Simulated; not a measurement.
Computed with an electronic-structure code on PBE0-D4/def2-TZVP structures; ΔE is electronic, products minus reactants. CCSD(T)/CBS adds triple-zeta CCSD(T) − MP2 to the extrapolated MP2 energy (def2 sets, frozen cores). This one scheme is used for every species. Functionals use def2-TZVPP. B3LYP here is the variant with VWN-RPA as its local correlation; programs differ in this. Triplets are unrestricted, without spin–orbit coupling. For Br, Ga outer-core shells are correlated without core-valence functions, which leaves a few kJ/mol of doubt a bond. Scalar relativity is left out up to krypton. Each species was taken in one conformer, which may not be the lowest.

`C[O][Ga]([Br])[O][SiH3]` → `[CH2]` (triplet) + `[OH][Ga]([Br])[O][SiH3]`  (formal loss of a carbene)

Q: Is it downhill or uphill in electronic energy at CCSD(T)/CBS, and by how much? (Best estimate.)

A: the program gave: Uphill: ΔE = +374.5 kJ/mol.

Q: What do these levels give: B97M-V, BHLYP-D4, PBE-QIDH, PBE, BLYP, B3LYP, r2SCANh, RPA@PBE/def2-TZVPP, SCS-MP2/def2-TZVPP, CCSD/def2-TZVPP, MP2/def2-QZVPP, SCS-MP2/def2-QZVPP? (An estimate is asked.)

A: Computed: B97M-V 378.0, BHLYP-D4 362.9, PBE-QIDH 369.5, PBE 377.6, BLYP 363.1, B3LYP 364.6, r2SCANh 350.0, RPA@PBE/def2-TZVPP 364.7, SCS-MP2/def2-TZVPP 378.4, CCSD/def2-TZVPP 354.8, MP2/def2-QZVPP 378.1, SCS-MP2/def2-QZVPP 384.8 kJ/mol.

Largest T1 diagnostic among the species: 0.012.

From PBE to PBE0 (25 % exact exchange), in def2-TZVPP and without D4, ΔE moves by −9.6 kJ/mol. Leaving LDA and LC-ωPBE aside and taking each functional with its dispersion term where it has one, the values, not all of them listed here, spread over 40.7 kJ/mol, from r2SCAN0-D4 to ωB97X-V. LDA lies +70.4 kJ/mol from PBE without D4. The D4 term adds +10.0 kJ/mol with B3LYP and +5.6 kJ/mol with PBE0; it sums over pairs of atoms, weighted by their polarisabilities, and B3LYP, whose exchange is more repulsive, gets the larger term.

Wall times of runs on species here (3 to 12 atoms): CCSD(T)/def2-TZVPP single point (3 runs), 1 to 16 s each on 2 threads, plus one NVIDIA H100 GPU for 2 of the runs; PBE0-D4/def2-TZVP vibrational analysis (2 runs), 1.9 to 56 s each on 2 threads, plus one NVIDIA H100 GPU for one of the runs. The processor was AMD EPYC 7R13 (where recorded). Some hosts and some GPUs were shared with other jobs. The program was a development build.
